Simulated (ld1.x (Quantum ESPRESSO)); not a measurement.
**PBE ultrasoft dataset for Rb (Z = 37), fully relativistic all-electron reference.**

Input for ld1.x (Quantum ESPRESSO) 7.5:

```
&input
   title='Rb', zed=37., rel=2, dft='PBE', iswitch=3,
   config='[Kr] 4d-2 5s1 5p0', rel_dist='average',
   nld=5, rlderiv=2.95, eminld=-4.0, emaxld=5.0, deld=0.02
 /
 &inputp
   pseudotype=3, tm=.true., lloc=-2, rcloc=1.75,
   nlcc=.false.,
   file_pseudopw='Rb.UPF', file_wfcaegen='ae.wfc', file_wfcncgen='nc.wfc', file_beta='beta', file_chi='chi', file_wfcusgen='us.wfc'
 /
6
4S  1  0   2.00   0.00  1.90  2.20  0.0
5S  2  0   1.00   0.00  1.90  2.20  0.0
4P  2  1   6.00   0.00  2.35  2.70  0.0
5P  3  1   0.00   0.00  2.35  2.70  0.0
4D  3  2  -2.00  -0.10  1.85  1.95  0.0
4D  3  2  -2.00   0.25  1.85  1.95  0.0
 &test
   configts(1)='4s2 4p6 5s1 5p0'
 /
```

Command:

```bash
ld1.x < Rb.in > Rb.out
```

Output (shortened: banner, matrices, multipoles, cross overlaps and the repeated all-electron block are left out):

```
Program LD1 v.7.5
     --------------------------- All-electron run ----------------------------

     Rb
     dirac relativistic calculation

     atomic number is 37.00
     dft =PBE   lsd =0 sic =0 latt =0  beta=0.20 tr2=1.0E-14
     Exchange-correlation= PBE
                           (   1   4   3   4   0   0   0)
     mesh =1219 r(mesh) = 100.89517 a.u. xmin = -7.00 dx = 0.01250
     1 Ry =  13.60569312 eV, c = 137.03599908

     n l j   nl                  e(Ry)          e(Ha)          e(eV)
     Spin orbit split results
     1 0 0.5 1S 1( 2.00)     -1104.5396      -552.2698    -15028.0264
     2 0 0.5 2S 1( 2.00)      -147.5230       -73.7615     -2007.1531
     2 1 0.5 2P 1( 2.00)      -133.7981       -66.8990     -1820.4154
     2 1 1.5 2P 1( 4.00)      -129.3305       -64.6653     -1759.6314
     3 0 0.5 3S 1( 2.00)       -21.8922       -10.9461      -297.8587
     3 1 0.5 3P 1( 2.00)       -16.9756        -8.4878      -230.9653
     3 1 1.5 3P 1( 4.00)       -16.3046        -8.1523      -221.8351
     4 0 0.5 4S 1( 2.00)        -2.3432        -1.1716       -31.8807
     4 1 0.5 4P 1( 2.00)        -1.2168        -0.6084       -16.5559
     4 1 1.5 4P 1( 4.00)        -1.1523        -0.5761       -15.6773
     3 2 1.5 3D 1( 4.00)        -7.7052        -3.8526      -104.8342
     3 2 2.5 3D 1( 6.00)        -7.5913        -3.7956      -103.2843
     5 0 0.5 5S 1( 1.00)        -0.1640        -0.0820        -2.2313
     5 1 0.5 5P 1( 0.00)        -0.0565        -0.0282        -0.7687
     5 1 1.5 5P 1( 0.00)        -0.0543        -0.0272        -0.7393
     Averaged results
     1 0     1S 1( 2.00)     -1104.5396      -552.2698    -15028.0264
     2 0     2S 1( 2.00)      -147.5230       -73.7615     -2007.1531
     2 1     2P 1( 6.00)      -130.8197       -65.4099     -1779.8927
     3 0     3S 1( 2.00)       -21.8922       -10.9461      -297.8587
     3 1     3P 1( 6.00)       -16.5283        -8.2641      -224.8785
     4 0     4S 1( 2.00)        -2.3432        -1.1716       -31.8807
     4 1     4P 1( 6.00)        -1.1738        -0.5869       -15.9702
     3 2     3D 1(10.00)        -7.6368        -3.8184      -103.9043
     5 0     5S 1( 1.00)        -0.1640        -0.0820        -2.2313
     5 1     5P 1( 0.00)        -0.0551        -0.0275        -0.7491

     final scf error:  3.8E-15 reached in  35 iterations

     Etot =   -5962.910185 Ry,   -2981.455092 Ha,  -81129.526094 eV

     Ekin =    6132.790262 Ry,    3066.395131 Ha,   83440.862293 eV
     Encl =  -14397.644996 Ry,   -7198.822498 Ha, -195889.939512 eV
     Eh   =    2503.552730 Ry,    1251.776365 Ha,   34062.570166 eV
     Exc  =    -201.608181 Ry,    -100.804090 Ha,   -2743.019042 eV

     normalization and overlap integrals

     s(1S/1S) =  1.000000  <r> =   0.0403  <r2> =    0.0022  r(max) =   0.0264
     s(2S/2S) =  1.000000  <r> =   0.1776  <r2> =    0.0372  r(max) =   0.1498
     s(2P/2P) =  1.000000  <r> =   0.1523  <r2> =    0.0285  r(max) =   0.1181
     s(2P/2P) =  1.000000  <r> =   0.1563  <r2> =    0.0299  r(max) =   0.1211
     s(3S/3S) =  1.000000  <r> =   0.5104  <r2> =    0.2994  r(max) =   0.4500
     s(3P/3P) =  1.000000  <r> =   0.5116  <r2> =    0.3062  r(max) =   0.4389
     s(3P/3P) =  1.000000  <r> =   0.5221  <r2> =    0.3186  r(max) =   0.4500
     s(4S/4S) =  1.000000  <r> =   1.4557  <r2> =    2.4181  r(max) =   1.2543
     s(4P/4P) =  1.000000  <r> =   1.7007  <r2> =    3.3609  r(max) =   1.4037
     s(4P/4P) =  1.000000  <r> =   1.7396  <r2> =    3.5186  r(max) =   1.4392
     s(3D/3D) =  1.000000  <r> =   0.5231  <r2> =    0.3355  r(max) =   0.3922
     s(3D/3D) =  1.000000  <r> =   0.5269  <r2> =    0.3402  r(max) =   0.3922
     s(5S/5S) =  1.000000  <r> =   5.2468  <r2> =   31.6833  r(max) =   4.3780
     s(5P/5P) =  1.000000  <r> =   7.5191  <r2> =   65.4565  r(max) =   6.1354
     s(5P/5P) =  1.000000  <r> =   7.6460  <r2> =   67.6393  r(max) =   6.2126

     ------------------------ End of All-electron run ------------------------

     --------------------- Generating US pseudopotential ---------------------

      Generating local potential from pseudized AE potential:
      Matching radius rcloc =   1.7500
      Enforcing V''(0)=0 (lloc=-2)

      Local pseudo, rcloc= 1.758 Estimated cut-off energy=    10.14 Ry

     Fully relativistic calculation: |psi|^2

     Wfc 4S LC norm =  0.99984508 SC norm =  0.00015478 missing  0.00000014

     Wfc 5S LC norm =  0.99998813 SC norm =  0.00001077 missing  0.00000111

     Wfc 4P LC norm =  0.99988478 SC norm =  0.00011506 missing  0.00000015

     Wfc 4P LC norm =  0.99988934 SC norm =  0.00010991 missing  0.00000075

     Wfc 5P LC norm =  0.99999457 SC norm =  0.00000462 missing  0.00000082

     Wfc 5P LC norm =  0.99999471 SC norm =  0.00000398 missing  0.00000131

      Wfc   4S  rcut= 1.895  Using Troullier-Martins method
      Wfc-us  4S rcutus= 2.201  Estimated cut-off energy=    11.01 Ry

      Wfc   5S  rcut= 1.895  Using Troullier-Martins method
      Wfc-us  5S rcutus= 2.201  Estimated cut-off energy=    21.77 Ry

      Wfc   4P  rcut= 2.373  Using Troullier-Martins method
      Wfc-us  4P rcutus= 2.689  Estimated cut-off energy=    11.64 Ry

      Wfc   4P  rcut= 2.373  Using Troullier-Martins method
      Wfc-us  4P rcutus= 2.689  Estimated cut-off energy=    11.59 Ry

      Wfc   5P  rcut= 2.373  Using Troullier-Martins method
      Wfc-us  5P rcutus= 2.689  Estimated cut-off energy=    21.42 Ry

      Wfc   5P  rcut= 2.373  Using Troullier-Martins method
      Wfc-us  5P rcutus= 2.689  Estimated cut-off energy=    21.14 Ry

      Wfc   4D  rcut= 1.848  Using Troullier-Martins method
      Wfc-us  4D rcutus= 1.943  Estimated cut-off energy=    28.43 Ry

      Wfc   4D  rcut= 1.848  Using Troullier-Martins method
      Wfc-us  4D rcutus= 1.943  Estimated cut-off energy=    28.41 Ry

      Wfc   4D  rcut= 1.848  Using Troullier-Martins method
      Wfc-us  4D rcutus= 1.943  Estimated cut-off energy=    28.95 Ry

      Wfc   4D  rcut= 1.848  Using Troullier-Martins method
      Wfc-us  4D rcutus= 1.943  Estimated cut-off energy=    28.92 Ry

     ------------------- End of pseudopotential generation -------------------

     Computing logarithmic derivative in   2.95309

       Warning: n=3, l=1 expected 1 nodes, found 0
       Setting wfc to zero for this iteration
       (This warning will only be printed once per wavefunction)

       Zero norm: self consistency problem; state:  5 (l=  1, j=0.5)
       Zero norm: self consistency problem; state:  6 (l=  1, j=1.5)
     Computing logarithmic derivative in   2.95309
     Computing the partial wave expansion
     R is outside the sphere for l=    0 j= 0.50
     R is outside the sphere for l=    0 j= 0.50
     R is outside the sphere for l=    1 j= 0.50
     R is outside the sphere for l=    1 j= 0.50
     R is outside the sphere for l=    1 j= 1.50
     R is outside the sphere for l=    1 j= 1.50
     R is outside the sphere for l=    2 j= 1.50
     R is outside the sphere for l=    2 j= 1.50
     R is outside the sphere for l=    2 j= 2.50
     R is outside the sphere for l=    2 j= 2.50

     ---------------------- Testing the pseudopotential ----------------------

     Rb
     dirac relativistic calculation

     atomic number is 37.00   valence charge is  9.00
     dft =PBE   lsd =0 sic =0 latt =0  beta=0.20 tr2=1.0E-14
     mesh =1219 r(mesh) = 100.89517 xmin = -7.00 dx = 0.01250

     n l  j  nl             e AE (Ry)       e PS (Ry)    De AE-PS (Ry)
     1 0 0.5 4S   1( 2.00)       -2.34319       -2.40930        0.06611  !
     2 1 0.5 4P   1( 2.00)       -1.21684       -1.27712        0.06028  !
     2 1 1.5 4P   1( 4.00)       -1.15226       -1.21169        0.05942  !
     2 0 0.5 5S   1( 1.00)       -0.16400       -0.14832       -0.01568  !
     3 1 0.5 5P   1( 0.00)       -0.05650       -0.05650        0.00000
     3 1 1.5 5P   1( 0.00)       -0.05434       -0.05434        0.00000

     eps = 7.1E-15  iter = 61

     Etot =   -5962.910185 Ry,   -2981.455092 Ha,  -81129.526094 eV
     Etotps =   -48.420753 Ry,     -24.210376 Ha,    -658.797901 eV

     Ekin =      13.102704 Ry,       6.551352 Ha,     178.271375 eV
     Encl =     -94.871869 Ry,     -47.435935 Ha,   -1290.797536 eV
     Ehrt =      38.195780 Ry,      19.097890 Ha,     519.680056 eV
     Ecxc =      -7.239971 Ry,      -3.619986 Ha,     -98.504826 eV
     Epseu=       2.392604 Ry,       1.196302 Ha,      32.553030 eV

     ---------------------- End of pseudopotential test ----------------------
```

A Bessel basis up to 400 Ry misses an occupied level by 0.65 Ry, so cutoffs and ghosts were not judged. Its overlap operator is not positive definite in a basis up to 400 Ry (lowest eigenvalue p1/2 -0.08), so the file is unfit for use: the generalised eigenproblem breaks down once the basis is large enough, and its test numbers describe a broken file. The potential misses its own reference levels by up to 0.9 eV.

Generation and configuration tests took about 1.8 s on one core of a shared server CPU.
